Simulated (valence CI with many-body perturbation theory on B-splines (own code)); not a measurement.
## Level structure of Md LXXI

Method: valence CI with perturbative core correlation (CI+MBPT): three valence electrons over a frozen Dirac-Fock core [Ar] 3d10, a basis of 11 s, 11 p, 10 d, 8 f, 5 g, 2 h functions for each j, with the one-electron correlation potential Σ1, the two-electron term Σ2, the three-electron term Σ3, Breit, model QED; selected CI, second order for the rest, scaled by the run's own slope (own B-spline code, finite nucleus).

The last digits are not significant, and no measured levels were compared; by estimate large intervals hold to a few tenths of a per cent, small ones and those within an open d or f shell to about a per cent.

Levels 136 to 180 of 183, with energies above the lowest level, (4s^2 4p1/2) J=1/2. "Leading %" is the weight of the configuration and term that name the level; weights of strongly mixed levels are sums over their largest components and can fall short. In the jj column 3d3/2^4 stands for four electrons in 3d with j = 3/2. Lifetimes count E1, E2, E3, M1 and M2 decay at the calculated energies, and are blank where another channel may lead or the interval is too uncertain; long ones can be off by a factor of two.

```tsv
No.	Configuration	Term	J	E (eV)	Leading %	Lifetime	Leading jj	g
136	4s.4d.4f	4D°	1/2	2129.6	51	70.6 fs	4s 4d3/2 4f5/2 (95 %)	0.473
137	4p.4d2	4D°	7/2	2129.6	35	311 fs	4p1/2 4d5/2^2 (91 %)	1.222
138	4p.4d2	2G°	9/2	2130.6	34	377 fs	4p1/2 4d5/2^2 (91 %)	1.113
139	4p.4d2	2P°	3/2	2133.0	29	371 fs	4p1/2 4d5/2^2 (95 %)	1.291
140	4p.4d2	2F°	5/2	2134.0	38	382 fs	4p1/2 4d5/2^2 (94 %)	1.075
141	4s.4d.4f	4F°	7/2	2138.5	33	95.1 fs	4s 4d3/2 4f7/2 (93 %)	1.117
142	4s.4d.4f	4G°	9/2	2138.5	30	87.5 fs	4s 4d3/2 4f7/2 (96 %)	1.144
143	4s.4d.4f	4P°	5/2	2143.9	34	92.5 fs	4s 4d3/2 4f7/2 (98 %)	1.306
144	4p.4d2	2P°	1/2	2146.8	69	396 fs	4p1/2 4d5/2^2 (97 %)	0.651
145	4s.4d.4f	4H°	11/2	2147.0	56	88.4 fs	4s 4d3/2 4f7/2 (91 %)	1.126
146	4s.4d.4f	2G°	7/2	2149.0	30	75.8 fs	4s 4d3/2 4f7/2 (93 %)	1.100
147	4s.4d.4f	2H°	9/2	2151.1	59	92.0 fs	4s 4d3/2 4f7/2 (91 %)	0.967
148	4s.4d.4f	2F°	5/2	2155.3	35	74.1 fs	4s 4d3/2 4f7/2 (93 %)	1.142
149	4s.4d.4f	2P°	3/2	2160.1	41	72.7 fs	4s 4d3/2 4f7/2 (91 %)	1.113
150	4s2.5s	2S	1/2	2182.0	99	16.1 fs	4s^2 5s (99 %)	1.993
151	4p2.4d	2D	3/2	2196.2	31	38.5 fs	4p3/2^2 4d3/2 (99 %)	1.165
152	4p2.4d	4P	1/2	2202.6	50	38.6 fs	4p3/2^2 4d3/2 (98 %)	1.726
153	4p2.4d	4D	5/2	2202.8	28	38.6 fs	4p3/2^2 4d3/2 (97 %)	1.154
154	4p2.4d	2F	7/2	2205.9	42	38.2 fs	4p3/2^2 4d3/2 (98 %)	1.096
155	4s.4d.4f	4G°	9/2	2209.3	53	436 fs	4s 4d5/2 4f5/2 (97 %)	1.125
156	4s.4d.4f	4G°	7/2	2210.0	32	400 fs	4s 4d5/2 4f5/2 (98 %)	1.129
157	4s.4d.4f	4D°	5/2	2211.8	41	395 fs	4s 4d5/2 4f5/2 (98 %)	1.155
158	4s.4d.4f	4D°	3/2	2215.6	46	385 fs	4s 4d5/2 4f5/2 (98 %)	1.138
159	4p2.4d	2D	3/2	2218.4	70	39.3 fs	4p3/2^2 4d3/2 (98 %)	0.837
160	4s.4d.4f	2H°	11/2	2218.7	43	409 fs	4s 4d5/2 4f5/2 (86 %)	1.147
161	4s.4d.4f	4P°	1/2	2219.0	81	405 fs	4s 4d5/2 4f5/2 (99 %)	2.156
162	4s.4d.4f	2G°	7/2	2221.1	64	362 fs	4s 4d5/2 4f5/2 (91 %)	0.956
163	4s.4d.4f	2F°	5/2	2225.4	56	387 fs	4s 4d5/2 4f5/2 (96 %)	0.936
164	4s.4d.4f	2D°	3/2	2228.2	53	384 fs	4s 4d5/2 4f5/2 (89 %)	1.043
165	4s.4d.4f	4H°	13/2	2230.4	100	843 fs	4s 4d5/2 4f7/2 (100 %)	1.221
166	4s.4d.4f	2H°	9/2	2231.1	66	351 fs	4s 4d5/2 4f5/2 (92 %)	0.951
167	4s.4d.4f	2P°	1/2	2234.5	73	356 fs	4s 4d5/2 4f5/2 (96 %)	0.622
168	4s.4d.4f	4F°	9/2	2235.4	63	573 fs	4s 4d5/2 4f7/2 (98 %)	1.237
169	4s.4d.4f	2F°	7/2	2245.4	60	556 fs	4s 4d5/2 4f7/2 (93 %)	1.096
170	4s.4d.4f	2H°	11/2	2246.5	79	705 fs	4s 4d5/2 4f7/2 (95 %)	1.099
171	4s.4d.4f	2D°	5/2	2248.9	44	504 fs	4s 4d5/2 4f7/2 (98 %)	1.303
172	4s.4d.4f	4G°	11/2	2253.8	52	435 fs	4s 4d5/2 4f7/2 (93 %)	1.177
173	4s.4d.4f	2D°	3/2	2254.4	48	482 fs	4s 4d5/2 4f7/2 (89 %)	1.064
174	4s.4d.4f	2F°	7/2	2256.4	56	449 fs	4s 4d5/2 4f7/2 (98 %)	1.215
175	4p.4d.4f	4I	9/2	2256.9	59	5.49 ps	4p1/2 4d3/2 4f5/2 (100 %)	0.806
176	4s.4d.4f	2D°	5/2	2264.8	50	422 fs	4s 4d5/2 4f7/2 (96 %)	1.049
177	4s.4d.4f	2G°	9/2	2267.7	58	405 fs	4s 4d5/2 4f7/2 (94 %)	1.058
178	4s.4d.4f	2P°	1/2	2269.1	82	463 fs	4s 4d5/2 4f7/2 (97 %)	0.698
179	4p.4d.4f	4G	5/2	2270.7	43	409 fs	4p1/2 4d3/2 4f5/2 (99 %)	0.782
180	4s.4d.4f	2P°	3/2	2271.2	72	429 fs	4s 4d5/2 4f7/2 (97 %)	1.315
```

Run time: the calculation behind this needed 3 min on one thread of Arm Neoverse N1. The host was shared with other jobs.
